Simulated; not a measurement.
**Two structures, one formula**

The two ends of one reaction step of CH5AlOS, closed shell (PBE0-D4/def2-TZVP).

A:

```csv
atom,x (Å),y (Å),z (Å)
Al1,-0.4328,0.0927,-0.6415
O2,-0.5163,-1.5652,0.4259
S3,-2.0061,-0.3513,-1.8691
H4,-1.3360,-1.8337,-0.0622
C5,1.0138,1.1627,0.0814
H6,-0.6467,-1.6440,1.3782
H7,0.8220,1.4426,1.1217
H8,1.1430,2.0833,-0.4915
H9,1.9591,0.6131,0.0573
```

B:

```xyz
9
angstrom
Al -0.3222 -0.2898 -0.1069
O -0.5013 -1.5995 0.9580
S -1.7062 -0.2973 -1.7932
H -2.2835 -1.4403 -1.3825
C 0.9910 1.1235 0.1102
H 0.0336 -1.7274 1.7391
H 0.8846 1.6191 1.0797
H 0.8943 1.8852 -0.6672
H 2.0096 0.7266 0.0629
```

Computed with an electronic-structure code (basis: def2-TZVPP); correlated methods freeze the cores. B3LYP uses VWN-RPA correlation.

(1) Which structure is lower at CCSD(T), and by how much? (To be estimated.)

T1 diagnostic: at most 0.013.

Answers

(1) By the calculation: B, by 140.3 kJ/mol (electronic energy, against the other). By their contacts, A is CH₅AlOS ([CH3][Al]([OH2])[S]) and B is CH₅AlOS ([CH3][Al]([OH])[SH]).

All methods give the same order:

```
      method  E(B) − E(A) (kJ/mol)
       SPW92                -113.6
      PBE-D4                -122.8
     BLYP-D4                -132.6
   r2SCAN-D4                -133.0
      B97M-V                -133.5
     PBE0-D4                -129.7
    B3LYP-D4                -137.7
  r2SCAN0-D4                -135.6
    BHLYP-D4                -145.2
CAM-B3LYP-D4                -143.9
     wB97X-V                -144.1
     wB97M-V                -135.9
      B2PLYP                -138.7
    PBE-QIDH                -135.8
  RPA on PBE                -143.8
          HF                -155.4
         MP2                -138.5
        CCSD                -145.7
     CCSD(T)                -140.3
```

Labels in which every atom is bracketed show which atoms are joined, not bond orders.

For scale, one of the runs: CCSD(T)/def2-TZVPP, 216 basis functions, launched by `dft run in.yaml --threads 4 --pin off --events-out ev --progress --plain --max-ram 9574MiB`. The run took 55 s on 4 CPU threads of an Intel Xeon Platinum 8488C (shared host), with 3 GiB of host memory at its peak.
